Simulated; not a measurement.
`C[S][Sn][OH]` and `C[S][Sn][Cl]` differ in one atom or group.

PBE0-D4/def2-TZVP geometries, multiplicity 1. Each molecule was computed in one conformer, which needn't be the lowest.

Elements past krypton have def2 core potentials.

```json
{"property": "HOMO energy (ωB97M-V/def2-TZVPP) / eV", "`C[S][Sn][OH]`": "-9.04"}
{"property": "HOMO–LUMO gap (B3LYP/def2-TZVPP) / eV", "`C[S][Sn][OH]`": "4.45"}
{"property": "HOMO energy (PBE0/def2-TZVPP) / eV", "`C[S][Sn][OH]`": "-7.01"}
{"property": "HOMO–LUMO gap (PBE/def2-TZVPP) / eV", "`C[S][Sn][OH]`": "3.13"}
{"property": "LUMO energy (PBE/def2-TZVPP) / eV", "`C[S][Sn][OH]`": "-2.74"}
{"property": "HOMO–LUMO gap (PBE0/def2-TZVPP) / eV", "`C[S][Sn][OH]`": "4.90"}
```

(1) Give the same properties after the change, and the shifts. (Best estimate.)

Results:

(1) The program gave:
| property | `C[S][Sn][Cl]` | shift |
| --- | --- | --- |
| HOMO energy (ωB97M-V/def2-TZVPP) / eV | -9.23 | -0.19 |
| HOMO–LUMO gap (B3LYP/def2-TZVPP) / eV | 4.24 | -0.21 |
| HOMO energy (PBE0/def2-TZVPP) / eV | -7.22 | -0.21 |
| HOMO–LUMO gap (PBE/def2-TZVPP) / eV | 2.95 | -0.18 |
| LUMO energy (PBE/def2-TZVPP) / eV | -3.20 | -0.46 |
| HOMO–LUMO gap (PBE0/def2-TZVPP) / eV | 4.64 | -0.26 |

With PBE0 the HOMO falls by 0.21 eV and the LUMO falls by 0.47 eV, so the gap narrows by about 0.26 eV. PBE moves the HOMO by -0.28 eV and ωB97M-V by -0.19 eV.

B3LYP here is the variant with VWN-RPA as its local correlation; programs differ in this.

Wall times of runs on species here (7 to 8 atoms): PBE0-D4/def2-TZVPP single point (2 runs), 2.2 to 7.5 s each on 2 to 4 threads; B97M-V/def2-TZVPP single point (2 runs), 6.5 to 15 s each on 2 to 4 threads; PBE0-D4/def2-TZVP relaxation (2 runs), 24 to 57 s each on 2 to 4 threads; PBE0-D4/def2-TZVP vibrational analysis, 93 s on 4 threads. The processor was Intel Xeon Platinum 8259CL (where recorded). Some hosts were shared, so the times are rough. The program was a development build.
